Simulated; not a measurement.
A set of 12 reactions (redistribution), with CCSD(T)/CBS values in kJ/mol:

```json
{"reaction": "`F[Si](F)(F)F` + `CNB(C)[SiH3]` → `CN[Si](F)(F)F` + `CB(F)[SiH3]`", "ΔE": "79.8"}
{"reaction": "`[SiH3]/C=[CH]\\[GaH2]` + `O/C(Cl)=C/[SiH3]` → `O/C(Cl)=[CH]/[GaH2]` + `[SiH3]/C=C/[SiH3]`", "ΔE": "-9.5"}
{"reaction": "`[GaH2][CH2][GeH3]` + `[CH3][In]([NH2])[OH]` → `[CH3][In]([NH2])[GeH3]` + `O[CH2][GaH2]`", "ΔE": "100.0"}
{"reaction": "`BB(C)F` + `Cl[CH2][GeH3]` → `C[B](F)[GeH3]` + `BCCl`", "ΔE": "-34.4"}
{"reaction": "`BB(C)[SiH2]F` + `C=NC[SiH3]` → `C=N[SiH2]F` + `BB(C)C[SiH3]`", "ΔE": "-142.8"}
{"reaction": "`[CH3][AlH][B](C)F` + `CO[SiH2]O[SiH3]` → `CB(F)O[SiH3]` + `CO[SiH2][AlH][CH3]`", "ΔE": "-51.5"}
{"reaction": "`[SiH3][AlH][PH2]` + `S[SiH2][GaH2]` → `P[SiH2][GaH2]` + `[SiH3][AlH][SH]`", "ΔE": "-39.0"}
{"reaction": "`C[Se][Hf]([Cl])([Cl])[Cl]` + `C[O][Ga]([F])[F]` → `C[Se][Ga]([F])[F]` + `C[O][Hf]([Cl])([Cl])[Cl]`", "ΔE": "-116.3"}
{"reaction": "`[AsH2][InH2]` + `C=NBF` → `C=[N][InH2]` + `FB[AsH2]`", "ΔE": "153.6"}
{"reaction": "`CC(C)O[SiH](F)F` + `O[SiH2]O[SiH2]Cl` → `O[SiH2]O[SiH](F)F` + `CC(C)O[SiH2]Cl`", "ΔE": "-4.4"}
{"reaction": "`[CH3][Al]([SiH3])[Br]` + `[F][Zn][CH2]Cl` → `[CH3][Al]([Cl])[Br]` + `[F][Zn][CH2][SiH3]`", "ΔE": "-247.6"}
{"reaction": "`[NH2][Al]([F])[O][SiH3]` + `OC([SiH3])N[SiH3]` → `[NH2][Al]([F])[NH][SiH3]` + `OC([SiH3])O[SiH3]`", "ΔE": "68.5"}
```

Gas-phase electronic energies from the program, PBE0-D4/def2-TZVP geometries. CCSD(T)/CBS is the MP2 limit (def2-TZVPP, def2-QZVPP) plus CCSD(T) − MP2 in def2-TZVPP, frozen cores. This one scheme is used for every species. Double bonds are as drawn, so ΔE can hold a change between cis and trans. Functionals use def2-TZVPP. B3LYP here is the variant with VWN-RPA as its local correlation; programs differ in this. Elements past krypton have def2 core potentials. For As, Br, Ga, Ge, Hf, In, Se outer-core shells are correlated without core-valence functions, which leaves a few kJ/mol of doubt a bond. Scalar relativity is left out up to krypton. One conformer a species, not always the lowest.

Q: Give the mean, mean absolute and largest difference (level minus CCSD(T)/CBS, kJ/mol) for: PBE-D4, r2SCAN-D4, PBE0-D4, B3LYP-D4, ωB97X-V, ωB97M-V, B2PLYP, PBE, r2SCAN, PBE0, HF/def2-TZVPP, SCS-MP2/def2-TZVPP, CCSD/def2-TZVPP, CCSD/CBS(def2). (Best estimate.)

A: the program gave:
```tsv
level	mean	mean absolute	largest
PBE-D4	0.8	10.5	25.8
r2SCAN-D4	-0.9	5.6	12.8
PBE0-D4	-0.3	8.3	-20.0
B3LYP-D4	-1.3	6.9	-18.3
ωB97X-V	-2.2	5.0	-12.7
ωB97M-V	-2.6	4.6	-14.2
B2PLYP	-1.5	3.6	-9.0
PBE	0.3	11.5	27.5
r2SCAN	-1.0	5.7	12.9
PBE0	-0.8	9.0	-21.4
HF/def2-TZVPP	-5.8	10.3	-21.5
SCS-MP2/def2-TZVPP	-0.4	3.1	-7.7
CCSD/def2-TZVPP	-1.1	1.7	-7.2
CCSD/CBS(def2)	-0.8	2.1	-5.0
```

The largest T1 diagnostic in the set is 0.015, for `[F][Zn][CH2]Cl` (customary mark 0.02).

CCSD(T)/CBS is a level of theory with its own doubt, and the functionals carry their triple-zeta basis error, so these figures describe this set and don't rank the functionals.

Wall times of runs on species here (5 to 15 atoms): PBE-D4/def2-TZVPP single point (48 runs), 0.85 to 33 s each on 2 to 4 threads, plus one NVIDIA H100 GPU for 3 of the runs; B3LYP-D4/def2-TZVPP single point (48 runs), 1.3 s to 2.8 min each on 2 to 4 threads, plus one NVIDIA H100 GPU for 3 of the runs; wB97X-V/def2-TZVPP single point (48 runs), 2.4 s to 2.6 min each on 2 to 4 threads, plus one NVIDIA H100 GPU for 3 of the runs; MP2/def2-QZVPP single point (45 runs), 4.5 to 92 s each on 2 to 4 threads, plus one NVIDIA H100 GPU for 5 of the runs; PBE0-D4/def2-TZVP vibrational analysis (33 runs), 24 s to 5.2 min each on 2 to 4 threads, plus one NVIDIA H100 GPU for 2 of the runs; CCSD(T)/def2-QZVPP single point, 1.9 min on one NVIDIA H100 GPU, with 2 threads. They ran on various AMD EPYC, Arm Neoverse and Intel Xeon processors (where recorded). Some hosts and some GPUs were shared with other jobs. The program was a development build.
